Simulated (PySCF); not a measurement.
Someone meant to run HF/6-31G** in PySCF on H6Si2, charge -1, doublet, at a GFN2-xTB geometry (a state made from the parent by changing its charge; the spin is typed, not shown lowest).

Here is a job for PySCF.
```python
from pyscf import gto, scf

mol = gto.M(
    atom='''
Si   -1.089619    0.345418   -0.082213
Si    1.089619   -0.345418    0.082213
H    -1.720973   -0.650210   -1.019507
H    -2.111751    1.473189   -0.389485
H    -1.686084    0.001773    1.257392
H     2.111751   -1.473189    0.389485
H     1.720973    0.650210    1.019507
H     1.686084   -0.001773   -1.257392
''',
    basis='6-31g**',
    charge=-1,
    spin=1,
    verbose=4,
    unit='Bohr',
)

mf = scf.UHF(mol)
mf.kernel()
mf.analyze()
```

Output, abridged:

```
PySCF version 2.14.0

[INPUT] verbose = 4
[INPUT] num. atoms = 8
[INPUT] num. electrons = 35
[INPUT] charge = -1
[INPUT] spin (= nelec alpha-beta = 2S) = 1
[INPUT] symmetry False subgroup None
[INPUT] Mole.unit = Bohr
[INPUT] Symbol           X                Y                Z      unit          X                Y                Z       unit  Magmom
[...]
nuclear repulsion = 171.553637058801
number of shells = 34
number of NR pGTOs = 144
number of NR cGTOs = 66
basis = 6-31g**
ecp = {}

******** <class 'pyscf.scf.uhf.UHF'> ********
method = UHF
initial guess = minao
damping factor = 0
level_shift factor = 0
DIIS = <class 'pyscf.scf.diis.CDIIS'>
diis_start_cycle = 1
diis_space = 8
diis_damp = 0
SCF conv_tol = 1e-09
SCF conv_tol_grad = None
SCF max_cycles = 50
direct_scf = True
direct_scf_tol = 1e-13
number electrons alpha = 18  beta = 17
Set gradient conv threshold to 3.16228e-05
init E= -585.511947958227

cycle= 1 E= -576.464931609123  delta_E= 9.05  |g|= 0.232  |ddm|= 28.6
cycle= 2 E= -576.506176928329  delta_E= -0.0412  |g|= 0.0943  |ddm|= 20.3
cycle= 3 E= -576.511307806027  delta_E= -0.00513  |g|= 0.0266  |ddm|=  2.4
cycle= 4 E= -576.512398900496  delta_E= -0.00109  |g|= 0.0089  |ddm|= 1.61
cycle= 5 E= -576.512621264459  delta_E= -0.000222  |g|= 0.00362  |ddm|= 1.13
cycle= 6 E= -576.512687650257  delta_E= -6.64e-05  |g|= 0.00169  |ddm|= 1.82
cycle= 7 E= -576.512708359168  delta_E= -2.07e-05  |g|= 0.000828  |ddm|= 1.69
cycle= 8 E= -576.512714256788  delta_E= -5.9e-06  |g|= 0.000414  |ddm|= 1.07
cycle= 9 E= -576.512715783319  delta_E= -1.53e-06  |g|= 0.000185  |ddm|= 0.491
cycle= 10 E= -576.512716085031  delta_E= -3.02e-07  |g|= 6.96e-05  |ddm|= 0.181
cycle= 11 E= -576.512716121407  delta_E= -3.64e-08  |g|= 4.11e-05  |ddm|= 0.0364
cycle= 12 E= -576.512716137456  delta_E= -1.6e-08  |g|= 2.75e-05  |ddm|= 0.0188
cycle= 13 E= -576.512716149276  delta_E= -1.18e-08  |g|= 1.25e-05  |ddm|= 0.0215
cycle= 14 E= -576.512716151798  delta_E= -2.52e-09  |g|= 3.23e-06  |ddm|= 0.0104
cycle= 15 E= -576.512716151867  delta_E= -6.9e-11  |g|= 1.2e-06  |ddm|= 0.000555
Extra cycle  E= -576.512716151871  delta_E= -4.09e-12  |g|= 7.4e-07  |ddm|= 0.000204
converged SCF energy = -576.512716151871  <S^2> = 0.7713816  2S+1 = 2.0212685
**** SCF Summaries ****
Total Energy =                        -576.512716151870791
Nuclear Repulsion Energy =             171.553637058800632
One-electron Energy =                -1143.760989369530762
[...]
spin_pop of  1 Si 4py       0.00302
spin_pop of  1 Si 4pz       0.00044
spin_pop of  1 Si 3dxy      0.00621
spin_pop of  1 Si 3dyz      0.00011
spin_pop of  1 Si 3dz^2     0.00116
spin_pop of  1 Si 3dxz     -0.00003
spin_pop of  1 Si 3dx2-y2    0.00701
spin_pop of  2 H 1s        0.06550
spin_pop of  2 H 2s        0.00545
spin_pop of  2 H 2px      -0.00009
spin_pop of  2 H 2py       0.00058
spin_pop of  2 H 2pz       0.00035
spin_pop of  3 H 1s        0.18573
spin_pop of  3 H 2s        0.01194
spin_pop of  3 H 2px       0.00079
spin_pop of  3 H 2py       0.00097
spin_pop of  3 H 2pz       0.00001
spin_pop of  4 H 1s        0.06550
spin_pop of  4 H 2s        0.00545
spin_pop of  4 H 2px      -0.00007
spin_pop of  4 H 2py       0.00024
spin_pop of  4 H 2pz       0.00067
spin_pop of  5 H 1s        0.18573
spin_pop of  5 H 2s        0.01194
spin_pop of  5 H 2px       0.00079
spin_pop of  5 H 2py       0.00097
spin_pop of  5 H 2pz       0.00001
spin_pop of  6 H 1s        0.06550
spin_pop of  6 H 2s        0.00545
spin_pop of  6 H 2px      -0.00009
spin_pop of  6 H 2py       0.00058
spin_pop of  6 H 2pz       0.00035
spin_pop of  7 H 1s        0.06550
spin_pop of  7 H 2s        0.00545
spin_pop of  7 H 2px      -0.00007
spin_pop of  7 H 2py       0.00024
spin_pop of  7 H 2pz       0.00067
 ** Mulliken Spin Density (per atom)  **
spin density of  0 Si =      0.15701
spin density of  1 Si =      0.15701
spin density of  2 H =      0.07177
spin density of  3 H =      0.19944
spin density of  4 H =      0.07177
spin density of  5 H =      0.19944
spin density of  6 H =      0.07177
spin density of  7 H =      0.07177
 ** Mulliken pop alpha/beta on meta-lowdin orthogonal AOs **
 ** Mulliken pop       alpha | beta **
In total            18.00000 | 17.00000
 ** Mulliken atomic charges   ( Nelec_alpha | Nelec_beta ) **
charge of  0Si =      0.41991  (     6.86855      6.71154 )
charge of  1Si =      0.41991  (     6.86855      6.71154 )
charge of  2H =     -0.28312  (     0.67745      0.60567 )
charge of  3H =     -0.35367  (     0.77655      0.57712 )
charge of  4H =     -0.28312  (     0.67745      0.60567 )
charge of  5H =     -0.35367  (     0.77655      0.57712 )
charge of  6H =     -0.28312  (     0.67745      0.60567 )
charge of  7H =     -0.28312  (     0.67745      0.60567 )

WARN: System has nonzero charge -1; the dipole moment is origin-dependent.
Location of origin: [0. 0. 0.]

Dipole moment(X, Y, Z, Debye):  0.00000,  0.00000, -0.00000
```

Question: Diagnose this run.

Answer: unit='Bohr' was typed over coordinates in ångström. The run ends without an error, but with the wrong result: -576.51272 Eh against -581.23635 Eh for the correct input (4.72 Eh). Sign: nuclear repulsion 171.55 Eh in place of 90.78 Eh. <S^2> gives no warning (0.77 against 0.78). Mend: drop the unit.
```diff
     spin=1,
-    unit='Bohr',
 )
```
